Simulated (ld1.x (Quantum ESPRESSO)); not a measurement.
**PBE PAW dataset for technetium (Tc), fully relativistic all-electron reference.**

ld1.x (Quantum ESPRESSO) 7.5 was run on this input:

```
&input
   title='Tc', zed=43., rel=2, dft='PBE', iswitch=3,
   config='[Kr] 4d5 5s2 5p0', rel_dist='average',
   nld=5, rlderiv=2.05, eminld=-7.0, emaxld=5.0, deld=0.02
 /
 &inputp
   pseudotype=3, lpaw=.true., tm=.true., lloc=-1, rcloc=1.25,
   nlcc=.true., new_core_ps=.true., rcore=0.90,
   which_augfun='PSQ', rmatch_augfun_nc=.true.,
   file_pseudopw='Tc.UPF', file_wfcaegen='ae.wfc', file_wfcncgen='nc.wfc', file_beta='beta', file_chi='chi', file_wfcusgen='us.wfc'
 /
6
4S  1  0   2.00   0.00  1.50  1.90  0.0
5S  2  0   2.00   0.00  1.50  1.90  0.0
4P  2  1   6.00   0.00  1.55  1.70  0.0
5P  3  1   0.00   0.00  1.55  1.70  0.0
4D  3  2   5.00   0.00  1.25  1.50  0.0
4D  3  2   0.00   1.35  1.25  1.50  0.0
 &test
   configts(1)='4s2 4p6 4d5 5s2 5p0'
 /
```

Command:

```bash
ld1.x < Tc.in > Tc.out
```

Output (shortened: banner, matrices, multipoles, cross overlaps and the repeated all-electron block are left out):

```
Program LD1 v.7.5
     --------------------------- All-electron run ----------------------------

     Tc
     dirac relativistic calculation

     atomic number is 43.00
     dft =PBE   lsd =0 sic =0 latt =0  beta=0.20 tr2=1.0E-14
     Exchange-correlation= PBE
                           (   1   4   3   4   0   0   0)
     mesh =1231 r(mesh) = 100.86670 a.u. xmin = -7.00 dx = 0.01250
     1 Ry =  13.60569312 eV, c = 137.03599908

     n l j   nl                  e(Ry)          e(Ha)          e(eV)
     Spin orbit split results
     1 0 0.5 1S 1( 2.00)     -1533.0547      -766.5273    -20858.2713
     2 0 0.5 2S 1( 2.00)      -218.6774      -109.3387     -2975.2582
     2 1 0.5 2P 1( 2.00)      -201.6417      -100.8209     -2743.4755
     2 1 1.5 2P 1( 4.00)      -192.9502       -96.4751     -2625.2218
     3 0 0.5 3S 1( 2.00)       -38.0944       -19.0472      -518.3007
     3 1 0.5 3P 1( 2.00)       -31.5486       -15.7743      -429.2405
     3 1 1.5 3P 1( 4.00)       -30.0952       -15.0476      -409.4662
     4 0 0.5 4S 1( 2.00)        -5.3905        -2.6952       -73.3412
     4 1 0.5 4P 1( 2.00)        -3.4795        -1.7397       -47.3410
     4 1 1.5 4P 1( 4.00)        -3.2629        -1.6314       -44.3937
     3 2 1.5 3D 1( 4.00)       -18.5196        -9.2598      -251.9721
     3 2 2.5 3D 1( 6.00)       -18.2402        -9.1201      -248.1711
     4 2 1.5 4D 1( 2.00)        -0.5023        -0.2512        -6.8342
     4 2 2.5 4D 1( 3.00)        -0.4813        -0.2406        -6.5483
     5 0 0.5 5S 1( 2.00)        -0.3706        -0.1853        -5.0425
     5 1 0.5 5P 1( 0.00)        -0.1096        -0.0548        -1.4908
     5 1 1.5 5P 1( 0.00)        -0.0999        -0.0499        -1.3586
     Averaged results
     1 0     1S 1( 2.00)     -1533.0547      -766.5273    -20858.2713
     2 0     2S 1( 2.00)      -218.6774      -109.3387     -2975.2582
     2 1     2P 1( 6.00)      -195.8474       -97.9237     -2664.6397
     3 0     3S 1( 2.00)       -38.0944       -19.0472      -518.3007
     3 1     3P 1( 6.00)       -30.5797       -15.2898      -416.0576
     4 0     4S 1( 2.00)        -5.3905        -2.6952       -73.3412
     4 1     4P 1( 6.00)        -3.3351        -1.6675       -45.3761
     3 2     3D 1(10.00)       -18.3520        -9.1760      -249.6915
     4 2     4D 1( 5.00)        -0.4897        -0.2448        -6.6627
     5 0     5S 1( 2.00)        -0.3706        -0.1853        -5.0425
     5 1     5P 1( 0.00)        -0.1031        -0.0515        -1.4027

     final scf error:  6.8E-15 reached in  32 iterations

     Etot =   -8572.547514 Ry,   -4286.273757 Ha, -116635.450760 eV

     Ekin =    8904.933216 Ry,    4452.466608 Ha,  121157.788614 eV
     Encl =  -20715.367102 Ry,  -10357.683551 Ha, -281846.927721 eV
     Eh   =    3494.807301 Ry,    1747.403650 Ha,   47549.275661 eV
     Exc  =    -256.920929 Ry,    -128.460464 Ha,   -3495.587314 eV

     normalization and overlap integrals

     s(1S/1S) =  1.000000  <r> =   0.0343  <r2> =    0.0016  r(max) =   0.0224
     s(2S/2S) =  1.000000  <r> =   0.1492  <r2> =    0.0263  r(max) =   0.1257
     s(2P/2P) =  1.000000  <r> =   0.1271  <r2> =    0.0198  r(max) =   0.0979
     s(2P/2P) =  1.000000  <r> =   0.1318  <r2> =    0.0212  r(max) =   0.1017
     s(3S/3S) =  1.000000  <r> =   0.4152  <r2> =    0.1975  r(max) =   0.3730
     s(3P/3P) =  1.000000  <r> =   0.4090  <r2> =    0.1949  r(max) =   0.3593
     s(3P/3P) =  1.000000  <r> =   0.4196  <r2> =    0.2049  r(max) =   0.3684
     s(4S/4S) =  1.000000  <r> =   1.0576  <r2> =    1.2678  r(max) =   0.9525
     s(4P/4P) =  1.000000  <r> =   1.1520  <r2> =    1.5213  r(max) =   1.0013
     s(4P/4P) =  1.000000  <r> =   1.1823  <r2> =    1.6028  r(max) =   1.0266
     s(3D/3D) =  1.000000  <r> =   0.3970  <r2> =    0.1892  r(max) =   0.3092
     s(3D/3D) =  1.000000  <r> =   0.4005  <r2> =    0.1924  r(max) =   0.3131
     s(4D/4D) =  1.000000  <r> =   1.7098  <r2> =    3.6018  r(max) =   1.2697
     s(4D/4D) =  1.000000  <r> =   1.7326  <r2> =    3.7044  r(max) =   1.2697
     s(5S/5S) =  1.000000  <r> =   3.3009  <r2> =   12.5285  r(max) =   2.7218
     s(5P/5P) =  1.000000  <r> =   4.6637  <r2> =   25.7112  r(max) =   3.5834
     s(5P/5P) =  1.000000  <r> =   4.8308  <r2> =   27.5944  r(max) =   3.7203

     ------------------------ End of All-electron run ------------------------

     --------------------- Generating PAW atomic setup --------------------

      Generating local potential from pseudized AE potential:
      Matching radius rcloc =   1.2500

      Local pseudo, rcloc= 1.238 Estimated cut-off energy=    16.24 Ry

      Computing core charge for nlcc:

       r > 0.91 : true rho core
      Core charge pseudized with two Bessel functions
      Integrated core pseudo-charge :   6.84

     Fully relativistic calculation: |psi|^2

     Wfc 4S LC norm =  0.99968080 SC norm =  0.00031890 missing  0.00000029
     Speed at rcutus      0.569 a.u.,  v/c =  0.004152,  (v/c)^2 = -0.00001724

     Wfc 5S LC norm =  0.99996464 SC norm =  0.00003245 missing  0.00000292
     Speed at rcutus      0.602 a.u.,  v/c =  0.004393,  (v/c)^2 =  0.00001930

     Wfc 4P LC norm =  0.99972933 SC norm =  0.00027040 missing  0.00000026
     Speed at rcutus      0.436 a.u.,  v/c =  0.003181,  (v/c)^2 = -0.00001012

     Wfc 4P LC norm =  0.99974094 SC norm =  0.00025798 missing  0.00000108
     Speed at rcutus      0.370 a.u.,  v/c =  0.002702,  (v/c)^2 = -0.00000730

     Wfc 5P LC norm =  0.99998305 SC norm =  0.00001561 missing  0.00000133
     Speed at rcutus      0.230 a.u.,  v/c =  0.001680,  (v/c)^2 =  0.00000282

     Wfc 5P LC norm =  0.99998427 SC norm =  0.00001235 missing  0.00000338
     Speed at rcutus      0.189 a.u.,  v/c =  0.001382,  (v/c)^2 =  0.00000191

     Wfc 4D LC norm =  0.99986357 SC norm =  0.00013638 missing  0.00000005
     Speed at rcutus      1.429 a.u.,  v/c =  0.010431,  (v/c)^2 =  0.00010880

     Wfc 4D LC norm =  0.99986655 SC norm =  0.00012661 missing  0.00000684
     Speed at rcutus      1.430 a.u.,  v/c =  0.010436,  (v/c)^2 =  0.00010891
      Wfc-us  4S rcutus= 1.894  Estimated cut-off energy=    15.74 Ry
      Wfc-us  5S rcutus= 1.894  Estimated cut-off energy=    32.12 Ry
      Wfc-us  4P rcutus= 1.714  Estimated cut-off energy=    28.69 Ry
      Wfc-us  4P rcutus= 1.714  Estimated cut-off energy=    28.55 Ry
      Wfc-us  5P rcutus= 1.714  Estimated cut-off energy=    51.92 Ry
      Wfc-us  5P rcutus= 1.714  Estimated cut-off energy=    50.92 Ry
      Wfc-us  4D rcutus= 1.513  Estimated cut-off energy=    49.41 Ry
      Wfc-us  4D rcutus= 1.513  Estimated cut-off energy=    49.35 Ry
      Wfc-us  4D rcutus= 1.513  Estimated cut-off energy=    55.62 Ry
      Wfc-us  4D rcutus= 1.513  Estimated cut-off energy=    55.33 Ry

     Required augmentation: PSQ   radius:    1.900000

     Q pseudized with Bessel functions
     Expected ecutrho=     280.1247 due to l1=  1   l2=  2

     Estimated PAW energy = -395.957048 Ryd

     ------------------- End of pseudopotential generation -------------------

     Computing logarithmic derivative in   2.05458
     Computing logarithmic derivative in   2.05458
     Computing the partial wave expansion
     R is outside the sphere for l=    0 j= 0.50
     R is outside the sphere for l=    0 j= 0.50
     R is outside the sphere for l=    1 j= 0.50
     R is outside the sphere for l=    1 j= 0.50
     R is outside the sphere for l=    1 j= 1.50
     R is outside the sphere for l=    1 j= 1.50
     R is outside the sphere for l=    2 j= 1.50
     R is outside the sphere for l=    2 j= 1.50
     R is outside the sphere for l=    2 j= 2.50
     R is outside the sphere for l=    2 j= 2.50

     ---------------------- Testing the pseudopotential ----------------------

     Tc
     dirac relativistic calculation

     atomic number is 43.00   valence charge is 15.00
     dft = SLA  PW   PBX  PBC   lsd =0 sic =0 latt =0  beta=0.20 tr2=1.0E-14
     mesh =1231 r(mesh) = 100.86670 xmin = -7.00 dx = 0.01250

     n l  j  nl             e AE (Ry)       e PS (Ry)    De AE-PS (Ry)
     1 0 0.5 4S   1( 2.00)       -5.39048       -5.39048        0.00000
     2 1 0.5 4P   1( 2.00)       -3.47950       -3.47950        0.00000
     2 1 1.5 4P   1( 4.00)       -3.26288       -3.26288        0.00000
     3 2 1.5 4D   1( 2.00)       -0.50231       -0.50230       -0.00001
     3 2 2.5 4D   1( 3.00)       -0.48129       -0.48131        0.00001
     2 0 0.5 5S   1( 2.00)       -0.37062       -0.37062        0.00000
     3 1 0.5 5P   1( 0.00)       -0.10958       -0.10957       -0.00001
     3 1 1.5 5P   1( 0.00)       -0.09986       -0.09986       -0.00000

     eps = 4.1E-16  iter =  4

     Etot =   -8572.547514 Ry,   -4286.273757 Ha, -116635.450760 eV
     Etotps =  -395.957055 Ry,    -197.978528 Ha,   -5387.270185 eV

     Ekin =     226.530265 Ry,     113.265132 Ha,    3082.101267 eV
     Encl =    -498.333108 Ry,    -249.166554 Ha,   -6780.167346 eV
     Ehrt =     132.766745 Ry,      66.383372 Ha,    1806.383586 eV
     Ecxc =    -256.920957 Ry,    -128.460478 Ha,   -3495.587692 eV
     (Ecc =     -17.932285 Ry,      -8.966143 Ha,    -243.981173 eV)

     ---------------------- End of pseudopotential test ----------------------
```

Generation and configuration tests took about 3 s on one core of a shared server CPU.

Transferability test of the new file with ld1.x, input:

```
&input
   title='Tc', zed=43., rel=2, dft='PBE', iswitch=2,
   config='[Kr] 4d5 5s2 5p0', rel_dist='average'
 /
 &test
   file_pseudo='Tc.UPF', nconf=8,
   configts(1)='4s2 4p6 4d5 5s2 5p0',
   configts(2)='4s2 4p6 4d5 5s1 5p0',
   configts(3)='4s2 4p6 4d5 5s0 5p0',
   configts(4)='4s2 4p6 4d4 5s0 5p0',
   configts(5)='4s2 4p6 4d6 5s0 5p0',
   configts(6)='4s2 4p6 4d5 5s1.5 5p0',
   configts(7)='4s2 4p6 4d5 5s0 5p1',
   configts(8)='4s2 4p5 4d5 5s2 5p0'
 /
```

```bash
ld1.x < Tc.test.in > Tc.test.out
```

Pseudopotential blocks of its output, shortened (energy terms left out):

```
     ---------------------- Testing the pseudopotential ----------------------

     n l  j  nl             e AE (Ry)       e PS (Ry)    De AE-PS (Ry)
     1 0 0.5 4S   1( 2.00)       -5.39048       -5.39048        0.00000
     2 1 0.5 4P   1( 2.00)       -3.47950       -3.47950        0.00000
     2 1 1.5 4P   1( 4.00)       -3.26288       -3.26288        0.00000
     3 2 1.5 4D   1( 2.00)       -0.50231       -0.50230       -0.00001
     3 2 2.5 4D   1( 3.00)       -0.48129       -0.48131        0.00001
     2 0 0.5 5S   1( 2.00)       -0.37062       -0.37062        0.00000
     3 1 0.5 5P   1( 0.00)       -0.10958       -0.10957       -0.00001
     3 1 1.5 5P   1( 0.00)       -0.09986       -0.09986       -0.00000

     eps = 4.1E-16  iter =  4

     Etot =   -8572.547514 Ry,   -4286.273757 Ha, -116635.450760 eV
     Etotps =  -395.957055 Ry,    -197.978528 Ha,   -5387.270185 eV

     ---------------------- End of pseudopotential test ----------------------

          ---------------------- Testing the pseudopotential ----------------------

     n l  j  nl             e AE (Ry)       e PS (Ry)    De AE-PS (Ry)
     1 0 0.5 4S   1( 2.00)       -5.94640       -5.94640        0.00000
     2 1 0.5 4P   1( 2.00)       -4.03633       -4.03633       -0.00000
     2 1 1.5 4P   1( 4.00)       -3.81996       -3.81996       -0.00000
     3 2 1.5 4D   1( 2.00)       -1.04899       -1.04897       -0.00002
     3 2 2.5 4D   1( 3.00)       -1.02727       -1.02728        0.00000
     2 0 0.5 5S   1( 1.00)       -0.83731       -0.83731       -0.00000
     3 1 0.5 5P   1( 0.00)       -0.51610       -0.51608       -0.00001
     3 1 1.5 5P   1( 0.00)       -0.49953       -0.49952       -0.00001

     eps = 5.5E-15  iter = 13

     Etot =   -8571.948243 Ry,   -4285.974121 Ha, -116627.297255 eV
     Etotps =  -395.357779 Ry,    -197.678889 Ha,   -5379.116610 eV
     dEtot_ae =       0.599272 Ry
     dEtot_ps =       0.599277 Ry,   Delta E=      -0.000005 Ry

     ---------------------- End of pseudopotential test ----------------------

          ---------------------- Testing the pseudopotential ----------------------

     n l  j  nl             e AE (Ry)       e PS (Ry)    De AE-PS (Ry)
     1 0 0.5 4S   1( 2.00)       -6.58349       -6.58343       -0.00006
     2 1 0.5 4P   1( 2.00)       -4.67322       -4.67317       -0.00005
     2 1 1.5 4P   1( 4.00)       -4.45676       -4.45672       -0.00004
     3 2 1.5 4D   1( 2.00)       -1.66721       -1.66718       -0.00003
     3 2 2.5 4D   1( 3.00)       -1.64457       -1.64456       -0.00000
     2 0 0.5 5S   1( 0.00)       -1.35309       -1.35307       -0.00001
     3 1 0.5 5P   1( 0.00)       -0.97846       -0.97846        0.00001
     3 1 1.5 5P   1( 0.00)       -0.95522       -0.95523        0.00001

     eps = 6.9E-15  iter = 16

     Etot =   -8570.856665 Ry,   -4285.428333 Ha, -116612.445589 eV
     Etotps =  -394.266215 Ry,    -197.133107 Ha,   -5364.265127 eV
     dEtot_ae =       1.690849 Ry
     dEtot_ps =       1.690841 Ry,   Delta E=       0.000008 Ry

     ---------------------- End of pseudopotential test ----------------------

          ---------------------- Testing the pseudopotential ----------------------

     n l  j  nl             e AE (Ry)       e PS (Ry)    De AE-PS (Ry)
     1 0 0.5 4S   1( 2.00)       -7.61635       -7.61562       -0.00074
     2 1 0.5 4P   1( 2.00)       -5.68991       -5.68934       -0.00057
     2 1 1.5 4P   1( 4.00)       -5.46835       -5.46785       -0.00050
     3 2 1.5 4D   1( 1.60)       -2.59861       -2.59837       -0.00025
     3 2 2.5 4D   1( 2.40)       -2.57308       -2.57287       -0.00021
     2 0 0.5 5S   1( 0.00)       -2.03968       -2.03978        0.00010
     3 1 0.5 5P   1( 0.00)       -1.59350       -1.59354        0.00004
     3 1 1.5 5P   1( 0.00)       -1.56093       -1.56094        0.00001

     eps = 5.1E-15  iter = 15

     Etot =   -8568.747058 Ry,   -4284.373529 Ha, -116583.742924 eV
     Etotps =  -392.156701 Ry,    -196.078350 Ha,   -5335.563727 eV
     dEtot_ae =       3.800456 Ry
     dEtot_ps =       3.800355 Ry,   Delta E=       0.000101 Ry

     ---------------------- End of pseudopotential test ----------------------

          ---------------------- Testing the pseudopotential ----------------------

     n l  j  nl             e AE (Ry)       e PS (Ry)    De AE-PS (Ry)
     1 0 0.5 4S   1( 2.00)       -5.68781       -5.68802        0.00021
     2 1 0.5 4P   1( 2.00)       -3.78814       -3.78828        0.00014
     2 1 1.5 4P   1( 4.00)       -3.57501       -3.57513        0.00012
     3 2 1.5 4D   1( 2.40)       -0.85637       -0.85637       -0.00000
     3 2 2.5 4D   1( 3.60)       -0.83653       -0.83654        0.00002
     2 0 0.5 5S   1( 0.00)       -0.74827       -0.74831        0.00004
     3 1 0.5 5P   1( 0.00)       -0.45269       -0.45268       -0.00001
     3 1 1.5 5P   1( 0.00)       -0.43856       -0.43855       -0.00001

     eps = 8.1E-15  iter = 12

     Etot =   -8572.094293 Ry,   -4286.047147 Ha, -116629.284378 eV
     Etotps =  -395.503842 Ry,    -197.751921 Ha,   -5381.103901 eV
     dEtot_ae =       0.453221 Ry
     dEtot_ps =       0.453213 Ry,   Delta E=       0.000007 Ry

     ---------------------- End of pseudopotential test ----------------------

          ---------------------- Testing the pseudopotential ----------------------

     n l  j  nl             e AE (Ry)       e PS (Ry)    De AE-PS (Ry)
     1 0 0.5 4S   1( 2.00)       -5.65720       -5.65721        0.00001
     2 1 0.5 4P   1( 2.00)       -3.74676       -3.74676        0.00000
     2 1 1.5 4P   1( 4.00)       -3.53030       -3.53030        0.00000
     3 2 1.5 4D   1( 2.00)       -0.76554       -0.76552       -0.00002
     3 2 2.5 4D   1( 3.00)       -0.74420       -0.74421        0.00001
     2 0 0.5 5S   1( 1.50)       -0.59695       -0.59695        0.00000
     3 1 0.5 5P   1( 0.00)       -0.30405       -0.30404       -0.00001
     3 1 1.5 5P   1( 0.00)       -0.29076       -0.29076       -0.00000

     eps = 5.0E-15  iter = 13

     Etot =   -8572.306273 Ry,   -4286.153137 Ha, -116632.168507 eV
     Etotps =  -395.715812 Ry,    -197.857906 Ha,   -5383.987903 eV
     dEtot_ae =       0.241241 Ry
     dEtot_ps =       0.241243 Ry,   Delta E=      -0.000002 Ry

     ---------------------- End of pseudopotential test ----------------------

          ---------------------- Testing the pseudopotential ----------------------

     n l  j  nl             e AE (Ry)       e PS (Ry)    De AE-PS (Ry)
     1 0 0.5 4S   1( 2.00)       -6.04121       -6.04105       -0.00016
     2 1 0.5 4P   1( 2.00)       -4.13087       -4.13074       -0.00013
     2 1 1.5 4P   1( 4.00)       -3.91442       -3.91431       -0.00011
     3 2 1.5 4D   1( 2.00)       -1.13530       -1.13525       -0.00005
     3 2 2.5 4D   1( 3.00)       -1.11323       -1.11321       -0.00002
     2 0 0.5 5S   1( 0.00)       -0.89372       -0.89370       -0.00002
     3 1 0.5 5P   1( 0.33)       -0.56466       -0.56467        0.00001
     3 1 1.5 5P   1( 0.67)       -0.54728       -0.54729        0.00001

     eps = 5.1E-15  iter = 11

     Etot =   -8571.611835 Ry,   -4285.805917 Ha, -116622.720192 eV
     Etotps =  -395.021389 Ry,    -197.510694 Ha,   -5374.539795 eV
     dEtot_ae =       0.935679 Ry
     dEtot_ps =       0.935666 Ry,   Delta E=       0.000013 Ry

     ---------------------- End of pseudopotential test ----------------------

          ---------------------- Testing the pseudopotential ----------------------

     n l  j  nl             e AE (Ry)       e PS (Ry)    De AE-PS (Ry)
     1 0 0.5 4S   1( 2.00)       -6.35372       -6.35258       -0.00114
     2 1 0.5 4P   1( 1.67)       -4.42004       -4.41910       -0.00094
     2 1 1.5 4P   1( 3.33)       -4.19606       -4.19515       -0.00091
     3 2 1.5 4D   1( 2.00)       -1.33368       -1.33301       -0.00066
     3 2 2.5 4D   1( 3.00)       -1.30883       -1.30820       -0.00062
     2 0 0.5 5S   1( 2.00)       -0.94415       -0.94412       -0.00003
     3 1 0.5 5P   1( 0.00)       -0.58728       -0.58709       -0.00019
     3 1 1.5 5P   1( 0.00)       -0.56712       -0.56696       -0.00016

     eps = 8.2E-15  iter = 17

     Etot =   -8568.758408 Ry,   -4284.379204 Ha, -116583.897345 eV
     Etotps =  -392.168354 Ry,    -196.084177 Ha,   -5335.722275 eV
     dEtot_ae =       3.789106 Ry
     dEtot_ps =       3.788701 Ry,   Delta E=       0.000405 Ry

     ---------------------- End of pseudopotential test ----------------------
```
